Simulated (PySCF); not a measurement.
A geometry optimisation, step by step.

Fe(SbH3)(CO)4, C4H3FeO4Sb (singlet state).
Bonds: Fe1–Sb2, Fe1–C6, Fe1–C8, Fe1–C10, Fe1–C12, C6–O7, C8–O9, C10–O11, C12–O13. Hydrogens: H3, H4, H5 on Sb2.

Computed by this run: PySCF, PBE0-D3(BJ)/def2-SVP geometry optimisation, gas phase, def2 core potentials past Kr; density fitting, grid level 1; the optimiser is geomeTRIC in internal coordinates, started from a GFN2-xTB structure with every atom displaced at random (about 0.03 Å). The frame can shift and turn from step to step; on so coarse a grid that alone can change the energy by a few meV, and forces under 0.02 eV/Å are noise.

Step 0: E = -53276.7474 eV, largest atomic force 7.876 eV/Å
```
atom  x, y, z in Å  |  force x, y, z in eV/Å
Fe1     0.064   -0.071   -0.539   -1.690   2.663  -1.833
Sb2    -0.026   -0.034    1.852    0.568  -0.770   0.540
H3      0.734    1.070    2.807    0.594   0.926   0.277
H4      0.642   -1.280    2.788   -0.012  -0.303  -0.088
H5     -1.388    0.092    2.776   -0.922  -0.036   0.181
C6     -0.005    0.037   -2.310    0.556  -0.761   0.550
O7      0.037    0.029   -3.449   -0.239   0.269  -0.370
C8      1.846    0.016   -0.624   -7.706  -0.490   0.814
O9      2.936    0.020   -0.655    7.864   0.182  -0.410
C10    -0.892    1.561   -0.574    0.245  -0.177   0.172
O11    -1.474    2.553   -0.679    0.631  -1.165   0.108
C12    -0.884   -1.542   -0.608   -1.832  -3.065  -0.481
O13    -1.560   -2.501   -0.763    1.943   2.727   0.538
```

Step 1: E = -53277.3329 eV, largest atomic force 1.742 eV/Å
```
atom  x, y, z in Å  |  force x, y, z in eV/Å
Fe1     0.022   -0.024   -0.609   -0.357   1.141  -0.022
Sb2     0.012   -0.036    1.862    0.029   0.184   0.922
H3      0.851    1.166    2.794   -0.215  -0.269  -0.391
H4      0.670   -1.351    2.740   -0.072   0.064  -0.180
H5     -1.444    0.065    2.783    0.245  -0.029  -0.300
C6     -0.007    0.040   -2.375    0.414  -0.329   0.310
O7      0.012    0.057   -3.518   -0.139   0.104  -0.093
C8      1.810    0.003   -0.536   -1.718  -0.175  -0.226
O9      2.944   -0.004   -0.502    1.618   0.057   0.047
C10    -0.904    1.529   -0.600    0.419  -0.595  -0.006
O11    -1.497    2.506   -0.680   -0.124   0.178   0.046
C12    -0.899   -1.523   -0.622   -0.390  -0.678  -0.241
O13    -1.538   -2.479   -0.716    0.290   0.347   0.133
```

Step 2: E = -53277.4041 eV, largest atomic force 0.404 eV/Å
```
atom  x, y, z in Å  |  force x, y, z in eV/Å
Fe1     0.026   -0.004   -0.600    0.120   0.038   0.033
Sb2    -0.008   -0.025    1.885    0.065   0.018   0.018
H3      0.809    1.177    2.767   -0.003   0.006  -0.043
H4      0.620   -1.351    2.737    0.022  -0.056   0.001
H5     -1.479    0.074    2.733   -0.013   0.005  -0.054
C6      0.017    0.035   -2.357    0.064  -0.020   0.064
O7      0.014    0.063   -3.500   -0.016  -0.001  -0.018
C8      1.812   -0.005   -0.581    0.050  -0.052   0.100
O9      2.962   -0.012   -0.586   -0.159   0.024  -0.034
C10    -0.880    1.516   -0.564    0.132  -0.165  -0.085
O11    -1.476    2.492   -0.614   -0.204   0.345   0.047
C12    -0.885   -1.525   -0.613    0.121   0.217  -0.042
O13    -1.502   -2.487   -0.684   -0.179  -0.358   0.013
```

Step 3: E = -53277.4114 eV, largest atomic force 0.162 eV/Å
```
atom  x, y, z in Å  |  force x, y, z in eV/Å
Fe1     0.014    0.001   -0.600    0.037  -0.027   0.062
Sb2     0.003   -0.029    1.880   -0.002  -0.044  -0.030
H3      0.826    1.175    2.745    0.027   0.032   0.012
H4      0.635   -1.366    2.719   -0.001   0.009  -0.018
H5     -1.467    0.073    2.720   -0.041   0.004   0.015
C6      0.021    0.034   -2.354    0.047   0.005  -0.017
O7      0.021    0.060   -3.498   -0.002  -0.010  -0.005
C8      1.795   -0.004   -0.552    0.112  -0.009  -0.021
O9      2.945   -0.009   -0.545   -0.162   0.005  -0.007
C10    -0.888    1.531   -0.575   -0.021   0.018  -0.025
O11    -1.482    2.513   -0.619    0.012   0.015   0.036
C12    -0.893   -1.529   -0.617   -0.021   0.060  -0.020
O13    -1.500   -2.501   -0.682    0.015  -0.059   0.018
```

Step 4: E = -53277.4137 eV, largest atomic force 0.094 eV/Å
```
atom  x, y, z in Å  |  force x, y, z in eV/Å
Fe1     0.014    0.000   -0.601   -0.036  -0.002   0.037
Sb2    -0.005   -0.030    1.876   -0.008  -0.006   0.004
H3      0.821    1.178    2.738   -0.002  -0.006   0.002
H4      0.625   -1.368    2.713   -0.002   0.005   0.001
H5     -1.483    0.076    2.709    0.012   0.000   0.000
C6      0.027    0.032   -2.355   -0.008   0.011  -0.031
O7      0.030    0.056   -3.499    0.012  -0.008   0.006
C8      1.792   -0.004   -0.559    0.057  -0.003   0.007
O9      2.941   -0.006   -0.560   -0.062   0.001  -0.006
C10    -0.883    1.537   -0.564   -0.042   0.046  -0.042
O11    -1.470    2.525   -0.589    0.059  -0.067   0.029
C12    -0.891   -1.533   -0.615   -0.043  -0.018  -0.024
O13    -1.486   -2.514   -0.672    0.061   0.048   0.016
```

Step 5: E = -53277.4146 eV, largest atomic force 0.040 eV/Å
```
atom  x, y, z in Å  |  force x, y, z in eV/Å
Fe1     0.009    0.002   -0.602   -0.036   0.001   0.005
Sb2    -0.010   -0.033    1.874   -0.006   0.008  -0.005
H3      0.819    1.174    2.735   -0.005  -0.010   0.003
H4      0.619   -1.373    2.707   -0.001  -0.001   0.006
H5     -1.488    0.075    2.706    0.009  -0.001   0.006
C6      0.029    0.033   -2.358   -0.020   0.003  -0.016
O7      0.037    0.054   -3.502    0.011  -0.002   0.010
C8      1.785   -0.002   -0.560    0.005  -0.001   0.001
O9      2.934   -0.002   -0.562    0.017  -0.002   0.000
C10    -0.881    1.542   -0.561   -0.020   0.020  -0.014
O11    -1.459    2.535   -0.572    0.028  -0.027   0.011
C12    -0.891   -1.534   -0.617   -0.004  -0.006  -0.013
O13    -1.473   -2.522   -0.666    0.021   0.017   0.006
```

Step 6: E = -53277.4148 eV, largest atomic force 0.035 eV/Å
```
atom  x, y, z in Å  |  force x, y, z in eV/Å
Fe1     0.005    0.003   -0.604   -0.015   0.012  -0.009
Sb2    -0.014   -0.036    1.872   -0.003  -0.002  -0.005
H3      0.817    1.168    2.736   -0.001  -0.003   0.003
H4      0.614   -1.377    2.704   -0.003   0.000   0.002
H5     -1.490    0.073    2.707    0.004  -0.001   0.004
C6      0.027    0.035   -2.360   -0.016   0.000   0.004
O7      0.040    0.054   -3.504    0.004   0.002   0.001
C8      1.782   -0.001   -0.562   -0.023  -0.001   0.000
O9      2.930    0.000   -0.566    0.035  -0.002   0.002
C10    -0.879    1.546   -0.557    0.005  -0.006   0.000
O11    -1.448    2.544   -0.556   -0.001   0.008   0.000
C12    -0.890   -1.534   -0.620    0.017  -0.006   0.001
O13    -1.462   -2.529   -0.667   -0.005  -0.001  -0.002
```

Step 7: E = -53277.4148 eV, largest atomic force under 0.02 eV/Å
```
atom  x, y, z in Å  |  force x, y, z in eV/Å
Fe1     0.003    0.005   -0.605    0.001   0.009  -0.006
Sb2    -0.016   -0.039    1.872   -0.002   0.002  -0.003
H3      0.816    1.162    2.738    0.001  -0.001   0.001
H4      0.610   -1.382    2.701   -0.001  -0.004   0.000
H5     -1.490    0.070    2.709   -0.001  -0.001   0.001
C6      0.024    0.039   -2.361   -0.009  -0.002   0.007
O7      0.039    0.058   -3.505   -0.001   0.003  -0.003
C8      1.780    0.001   -0.563   -0.013   0.000   0.000
O9      2.929    0.001   -0.568    0.013  -0.002   0.002
C10    -0.878    1.550   -0.555    0.011  -0.009   0.007
O11    -1.442    2.550   -0.550   -0.008   0.014  -0.003
C12    -0.888   -1.535   -0.622    0.017  -0.005   0.001
O13    -1.456   -2.531   -0.668   -0.010  -0.005  -0.004
```

Question: Summarise the path.

Answer: The energy falls by 0.6674 eV from step 0 to step 7; nine tenths of that is first reached at step 2. It falls at every step. The largest force goes from 7.876 to under 0.02 eV/Å. Among the bonds Fe1–C10 changes most, from 1.891 to 1.779 Å; the atoms move by 0.100 Å rms after alignment.

Question: Follow the three bonds and two angles with the largest change from start to end.

Answer: 
```json
{"step": "0", "E above end (eV)": "0.6674", "largest force (eV/Å)": "7.876", "Fe1–C10 (Å)": "1.891", "Fe1–Sb2 (Å)": "2.393", "C8–O9 (Å)": "1.091", "H3–Sb2–H4 (°)": "89.5", "H3–Sb2–H5 (°)": "90.3"}
{"step": "1", "E above end (eV)": "0.0819", "largest force (eV/Å)": "1.742", "Fe1–C10 (Å)": "1.809", "Fe1–Sb2 (Å)": "2.471", "C8–O9 (Å)": "1.134", "H3–Sb2–H4 (°)": "94.0", "H3–Sb2–H5 (°)": "94.6"}
{"step": "2", "E above end (eV)": "0.0107", "largest force (eV/Å)": "0.404", "Fe1–C10 (Å)": "1.770", "Fe1–Sb2 (Å)": "2.486", "C8–O9 (Å)": "1.149", "H3–Sb2–H4 (°)": "96.6", "H3–Sb2–H5 (°)": "96.6"}
{"step": "3", "E above end (eV)": "0.0034", "largest force (eV/Å)": "0.162", "Fe1–C10 (Å)": "1.776", "Fe1–Sb2 (Å)": "2.480", "C8–O9 (Å)": "1.150", "H3–Sb2–H4 (°)": "97.2", "H3–Sb2–H5 (°)": "97.2"}
{"step": "4", "E above end (eV)": "0.0012", "largest force (eV/Å)": "0.094", "Fe1–C10 (Å)": "1.780", "Fe1–Sb2 (Å)": "2.477", "C8–O9 (Å)": "1.149", "H3–Sb2–H4 (°)": "97.5", "H3–Sb2–H5 (°)": "97.5"}
{"step": "5", "E above end (eV)": "0.0003", "largest force (eV/Å)": "0.040", "Fe1–C10 (Å)": "1.779", "Fe1–Sb2 (Å)": "2.476", "C8–O9 (Å)": "1.148", "H3–Sb2–H4 (°)": "97.5", "H3–Sb2–H5 (°)": "97.5"}
{"step": "6", "E above end (eV)": "0.0000", "largest force (eV/Å)": "0.035", "Fe1–C10 (Å)": "1.779", "Fe1–Sb2 (Å)": "2.477", "C8–O9 (Å)": "1.148", "H3–Sb2–H4 (°)": "97.5", "H3–Sb2–H5 (°)": "97.5"}
{"step": "7", "E above end (eV)": "0.0000", "largest force (eV/Å)": "under 0.02", "Fe1–C10 (Å)": "1.779", "Fe1–Sb2 (Å)": "2.477", "C8–O9 (Å)": "1.148", "H3–Sb2–H4 (°)": "97.4", "H3–Sb2–H5 (°)": "97.4"}
```

The cost below is that of the whole optimisation. On one thread of an Arm Neoverse V2, no GPU (shared host), this took 3.6 min of wall time and 0.90 GiB of memory at its peak.
